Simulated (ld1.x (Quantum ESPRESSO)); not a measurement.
Ge (Z = 32): ultrasoft pseudisation with LDA (PZ), scalar-relativistic reference atom.

```
Element                 : germanium (Ge)
Generator               : ld1.x (Quantum ESPRESSO) 7.5
Type                    : ultrasoft
Functional              : LDA (PZ)
Relativity              : scalar-relativistic
Frozen core             : [Ar]
Valence charge          : 14
Reference configuration : 3d10 4s2 4p0 (charge +2)
Partial waves           : 4s (bound): rcut 1.10, rcutus 1.40 bohr; 4s channel at -1.65 Ry: rcut 1.10, rcutus 1.40 bohr; 4p (bound, empty): rcut 1.85, rcutus 2.10 bohr; 4p channel at -0.9 Ry: rcut 1.85, rcutus 2.10 bohr; 3d (bound): rcut 1.10, rcutus 1.25 bohr; 3d channel at -2.3 Ry: rcut 1.10, rcutus 1.25 bohr
Local potential         : all-electron potential smoothed inside 1.65 bohr (lloc = -1)
Core correction         : a·sin(br)/r model core, default radius (core density twice the valence density)
Augmentation charge     : PSQ, inside the norm-conserving radii
```

(1) Is a potential produced?

Answers

(1) No. ld1.x (Quantum ESPRESSO) 7.5 stopped with "run_pseudo: Errors in PS-KS equation": the pseudo-atom solver did not find the valence states with the expected number of nodes, which is the usual sign of a ghost state. Before that it printed "Warning: n=1, l=0 expected 0 nodes, found 1".

The calculation behind this lasted 0.42 s of wall time on one thread (processor not recorded).
